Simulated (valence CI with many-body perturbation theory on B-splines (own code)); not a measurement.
## Cf XLVIII: one-electron terms

Computed by valence CI with perturbative core correlation (CI+MBPT): five valence electrons over a frozen Dirac-Fock core [Kr] 4d10, radial functions for each j: 7 s, 7 p, 7 d, 7 f, 4 g, 2 h, with the one-electron correlation potential Σ1, the two-electron term Σ2, the three-electron term Σ3, Breit, model QED; selected CI, second order for the rest, scaled by the run's own slope (own B-spline code, finite nucleus).

No measured spectrum was set against this ion. As an estimate, large intervals hold to a few tenths of a per cent, small ones and those within an open d or f shell to about a per cent. Among the levels kept, up to 920 cm⁻¹ of a level comes from second order outside the variational space, and about a tenth of that is noise between levels of different J, which matters for small intervals. Only levels of the ground parity were solved; by the run's estimate the other parity begins above the list, which can be wrong where configurations are misplaced.

These are the spectroscopic orbitals of the CI (the correlating ones are not listed), shaped by the core and the other valence electrons. h is the expectation value of the core's Dirac-Fock operator, without the valence repulsion; Σ1 is computed up to l = 3 at one energy for each symmetry, that of its lowest orbital but kept below the first core excitation, so for empty shells it is not the orbital's own correlation shift; Breit and QED include the response of the core.

| Orbital | h (hartree) | Σ1 (cm⁻¹) | Breit (cm⁻¹) | QED (cm⁻¹) | ⟨r⟩ (bohr) |
| --- | --- | --- | --- | --- | --- |
| 5s1/2 | -81.743 | -21388 | 15037 | 11396 | 0.4998 |
| 6s1/2 | -52.308 | -7429 | 7431 | 5729 | 0.7829 |
| 7s1/2 | -36.438 | -3728 | 4246 | 3349 | 1.125 |
| 5p1/2 | -78.54 | -20684 | 22542 | 1544 | 0.5052 |
| 6p1/2 | -50.631 | -7599 | 11750 | 821 | 0.7911 |
| 7p1/2 | -35.435 | -3851 | 6694 | 483 | 1.141 |
| 5p3/2 | -72.688 | -15153 | 10820 | 1958 | 0.5493 |
| 6p3/2 | -47.603 | -6255 | 5860 | 1072 | 0.8434 |
| 7p3/2 | -33.655 | -3310 | 3981 | 642 | 1.203 |
| 5d3/2 | -67.844 | -15877 | 8794 | -509 | 0.5536 |
| 6d3/2 | -44.991 | -6741 | 4936 | -272 | 0.8581 |
| 7d3/2 | -32.087 | -3620 | 2989 | -161 | 1.228 |
| 5d5/2 | -66.689 | -14772 | 5773 | -51.7 | 0.5646 |
| 6d5/2 | -44.375 | -6341 | 3208 | -19.1 | 0.8710 |
| 7d5/2 | -31.717 | -3418 | 1983 | -8.3 | 1.243 |
| 4f5/2 | -102.19 | -32811 | 7429 | -1846 | 0.2762 |
| 5f5/2 | -61.15 | -16100 | 3346 | -594 | 0.5534 |
| 4f7/2 | -101.35 | -31431 | 2121 | -1245 | 0.2800 |
| 5f7/2 | -60.812 | -15568 | 1290 | -375 | 0.5573 |
| 5g7/2 | -55.972 |  | 16.6 | -233 | 0.5279 |
| 5g9/2 | -55.873 |  | -720 | -152 | 0.5296 |

Among the shells of the start configuration 4f5, Σ1 is largest in size for 4f5/2, where it is 0.15 % of h.

Lowest root of each symmetry, sizes in configuration state functions:

| J | Parity | Roots | Reference | Variational | Second order | Change by selected CI (cm⁻¹) | Change by second order (cm⁻¹) |
| --- | --- | --- | --- | --- | --- | --- | --- |
| 1/2 | odd | 10 | 47 | 26516 | 88725 | -11324 | -19 |
| 3/2 | odd | 21 | 88 | 26349 | 45599 | -11010 | -283 |
| 5/2 | odd | 27 | 114 | 25653 | 217622 | -11644 | -340 |
| 7/2 | odd | 30 | 125 | 24175 | 330535 | -10253 | -551 |
| 9/2 | odd | 29 | 121 | 23818 | 89358 | -10416 | -838 |
| 11/2 | odd | 26 | 106 | 23493 | 82547 | -10595 | -774 |
| 13/2 | odd | 20 | 81 | 23389 | 68471 | -10430 | -744 |
| 15/2 | odd | 16 | 59 | 24496 | 49556 | -10226 | -470 |
| 17/2 | odd | 9 | 36 | 24318 | 31185 | -9665 | -154 |
| 19/2 | odd | 5 | 20 | 24336 | 14397 | -9792 | -51 |
| 21/2 | odd | 3 | 9 | 21184 | 3857 | -9663 | -4 |
| 23/2 | odd | 1 | 3 | 10564 | 4119 | -9557 | -6 |

The calculation behind this took 5.1 min (wall time) on one thread of Intel Xeon at 2.3 GHz. The host was shared with other jobs.
